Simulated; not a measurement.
Total energies of Co(tmeda)(acac)2 (C16H30CoN2O4) from the program at PBE-D4/def2-TZVP, gas phase (1 Eh = 27.2114 eV = 2625.5 kJ/mol). The reference geometry is relaxed at PBE-D4/def2-SVP.

```csv
state,geometry,energy (Eh)
charge 0 quartet,reference,-2419.99508
charge 1 quintet,reference,-2419.77462
charge 1 quintet,relaxed at PBE-D4/def2-SVP,-2419.77974
charge -1 triplet,reference,-2420.01102
charge 0 doublet,relaxed at PBE-D4/def2-SVP,-2419.99743
```

Single mean-field runs in def2-TZVP are fitted with def2-universal-jkfit.

Other spin states of the ions weren't run at this level and may lie lower.

(1) Work out the vertical ionisation energy to the quintet.

(2) Work out the vertical electron affinity, to the triplet.

(3) Give the fundamental gap IE − EA, the Mulliken electronegativity (IE + EA)/2 and the hardness (IE − EA)/2.

(4) How much does the charge 1 quintet relax, and what is the adiabatic ionisation energy?

(5) Which of the charge 0 states is lowest, and how far above it are the others?

(1) E(charge 1 quintet) − E(charge 0 quartet) = -2419.77462 − (-2419.99508) = 0.22046 Eh = 6.00 eV. For comparison, −ε of the highest occupied level of the spin that leaves is 3.41 eV at this level, 2.59 eV less.

(2) E(charge 0 quartet) − E(charge -1 triplet) = -2419.99508 − (-2420.01102) = 0.01594 Eh = 0.43 eV. The basis lacks diffuse functions, which makes affinities too small.

(3) From the values in Eh: IE − EA = 0.22046 − 0.01594 = 0.20452 Eh = 5.57 eV; (IE + EA)/2 = 3.22 eV; (IE − EA)/2 = 2.78 eV.

(4) Relaxation: -2419.77462 − (-2419.77974) = 0.00512 Eh = 0.14 eV. Adiabatic ionisation energy: 0.21534 Eh = 5.86 eV, without zero-point energy. 

(5) The doublet, but by less than the method's error, so the order isn't settled. quartet: -2419.99508 − (-2419.99743) = 0.00235 Eh = 6.2 kJ/mol.

At PBE-D4/def2-TZVP the charge -1 triplet is spin-contaminated (final ⟨S²⟩ up to 2.22, 2.00 for a pure state). At PBE-D4/def2-TZVP the highest occupied level of the charge -1 triplet lies above zero (up to 1.80 eV). By energy differences its removal costs 0.43 eV (vertical, to the charge 0 quartet, at PBE-D4/def2-TZVP), but a doublet of that charge lies lower, at 0.37 eV.

Cost: 5 timed runs behind this (PBE-D4/def2-TZVP single point; inputs of 53 atoms) took 14 to 20 s of wall time each (median 17 s), on one NVIDIA H100 GPU, with 2 threads of AMD EPYC 7R13. Launch command: `dft run in.yaml --threads 2 --pin off --events-out ev --progress --plain --max-ram 32768MiB --backend cuda --devices 0, --max-vram 18GiB`. The hosts and some GPUs were shared, and the program was a development build.
